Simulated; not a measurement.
Reaction (ligand exchange at the Al–N bond): `C[NH][Al]([OH])[SH]` + NH₃ → `[NH2][Al]([OH])[SH]` + CH₃NH₂

Isolated molecules relaxed with PBE0-D4/def2-TZVP; ΔE leaves out vibrations. CCSD(T)/CBS is the MP2 limit (def2-TZVPP, def2-QZVPP) plus CCSD(T) − MP2 in def2-TZVPP, frozen cores. This one scheme is used for every species. Functionals use def2-TZVPP. Each species was taken in one conformer, which may not be the lowest.

`C[NH][Al]([OH])[SH]`:

Cartesian coordinates in Å:
```
C -1.366 0.844 -1.046
N -0.643 0.736 0.202
Al 0.666 -0.367 0.601
O 1.339 -0.280 2.151
S 1.331 -1.775 -0.937
H -1.255 1.832 -1.509
H -0.988 0.113 -1.766
H -2.438 0.649 -0.926
H -0.966 1.394 0.894
H 2.052 -0.824 2.478
H 2.267 -2.321 -0.143
```

NH₃:

Z-matrix (Å, degrees):
```
N
H 1 1.013
H 1 1.013 2 107.1
H 1 1.013 2 107.1 3 -114.5
```

`[NH2][Al]([OH])[SH]`:

Z-matrix (Å, degrees):
```
N
Al 1 1.761
H 1 1.006 2 125.7
H 1 1.007 2 124.1 3 -180.0
O 2 1.693 1 123.7 3 -0.0
S 2 2.178 1 119.4 3 -179.9
H 5 0.955 2 125.1 1 0.1
H 6 1.344 2 91.5 1 179.9
```

CH₃NH₂:

```xyz
7

C     0.193    0.521   -0.119
N    -0.448   -0.660    0.434
H     0.804    0.348   -1.017
H     0.836    0.973    0.639
H    -0.569    1.261   -0.373
H     0.242   -1.355    0.686
H    -1.058   -1.089   -0.250
```

```csv
level,ΔE (kJ/mol),difference from CCSD(T)/CBS
LDA (SPW92),1.1,1.0
B2PLYP,-1.9,-2.0
PBE,-1.3,-1.4
revPBE,-2.7,-2.8
PBE0,-2.6,-2.7
r2SCAN0,-2.2,-2.3
LC-ωPBE,-4.0,-4.1
CCSD/def2-SVP,-0.2,-0.3
CCSD(T)/def2-SVP,1.1,1.0
HF/def2-TZVPP,-7.4,-7.5
SCS-MP2/def2-TZVPP,0.2,0.1
CCSD/def2-TZVPP,-0.8,-0.9
MP2/def2-QZVPP,1.0,0.9
SCS-MP2/def2-QZVPP,-0.2,-0.3
HF/CBS(def2),-7.5,-7.6
CCSD/CBS(def2),-1.4,-1.5
CCSD(T)/CBS,0.1,0
```

(1) What do rigid-rotor, harmonic-oscillator terms from PBE0-D4/def2-TZVP frequencies (298.15 K, 1 bar) make of the CCSD(T)/CBS value? (An estimate is asked.)

Largest T1 diagnostic among the species: 0.011.

Answers

(1) The calculation gave: ΔZPE = +2.4 kJ/mol, ΔH = 0.0 kJ/mol, ΔS = 9 J/(mol·K), ΔG = -2.7 kJ/mol.

In def2-TZVPP, CCSD(T) changes the Hartree–Fock value by +8.0 kJ/mol (the triples alone add +1.4 kJ/mol) and MP2 changes it by +8.8 kJ/mol. Leaving LDA and LC-ωPBE aside and taking each functional with its dispersion term where it has one, the values, not all of them listed here, spread over 4.1 kJ/mol, from B2PLYP to revPBE-D4.

CCSD(T)/CBS has its own doubt, a few kJ/mol and more with outer-core shells, so smaller differences from it don't rank the levels.

Wall-clock times of runs on species here (4 to 11 atoms): CCSD(T)/def2-SVP single point (4 runs), 0.51 to 23 s each on 2 to 4 threads; PBE-D4/def2-TZVPP single point (4 runs), 1.1 to 3.1 s each on 2 to 4 threads; MP2/def2-QZVPP single point (3 runs), 4.9 to 26 s each on 2 to 4 threads; LC-wPBE/def2-TZVPP single point (2 runs), 0.75 to 17 s each on 2 to 4 threads; CCSD(T)/def2-QZVPP single point, 10 s on 2 threads; PBE0-D4/def2-TZVP vibrational analysis (4 runs), 7.5 s to 10 min each on 2 to 4 threads. They ran on AMD EPYC 7R13 or Arm Neoverse V1 (where recorded). Some hosts were shared, so the times are rough. The program was a development build.
